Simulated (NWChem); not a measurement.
# CH$_{6}$AsBO; SMILES COB[AsH2]

```xyz
10

B      0.5463    -0.6550    -0.0518
As    -0.0529     1.2871     0.0366
H     -1.2637     1.1286    -0.8689
H      0.8759     1.7502    -1.0752
H      1.7312    -0.9311    -0.0502
O     -0.3750    -1.6262    -0.0013
C     -0.0550    -2.9967     0.0498
H     -0.4724    -3.4315     0.9706
H     -0.5116    -3.5067    -0.8119
H      1.0352    -3.1586     0.0331
```
Atoms are numbered in this order, from 1.

Level: PBE0/def2-SVP (NWChem), optimised geometry, unscaled harmonic frequencies. 

| frequency (cm⁻¹) | IR intensity (km/mol) |
|---|---|
| 126 | 0.9 |
| 155 | 2.7 |
| 169 | 1.4 |
| 191 | 2.3 |
| 305 | 4.9 |
| 527 | 11.7 |
| 586 | 13.7 |
| 745 | 10.6 |
| 853 | 7.7 |
| 994 | 32.7 |
| 1017 | 67.0 |
| 1115 | 10.5 |
| 1184 | 1.5 |
| 1189 | 58.5 |
| 1394 | 411.8 |
| 1467 | 5.1 |
| 1470 | 11.4 |
| 1495 | 97.3 |
| 2233 | 68.3 |
| 2250 | 81.9 |
| 2563 | 145.4 |
| 3046 | 55.8 |
| 3151 | 17.0 |
| 3158 | 14.7 |

```
Item                                                                                Value
-----------------------------------------------------------------------  ----------------
zero-point energy                                                           44.8 kcal/mol
thermal correction to the enthalpy at 298.15 K (with zero-point energy)     49.5 kcal/mol
heat capacity Cv                                                         20.5 cal/(mol K)
entropy at 298.15 K and 1 atm (symmetry number 1)                        79.6 cal/(mol K)
dipole moment                                                                      2.49 D
```

Rigid rotor and harmonic oscillator.
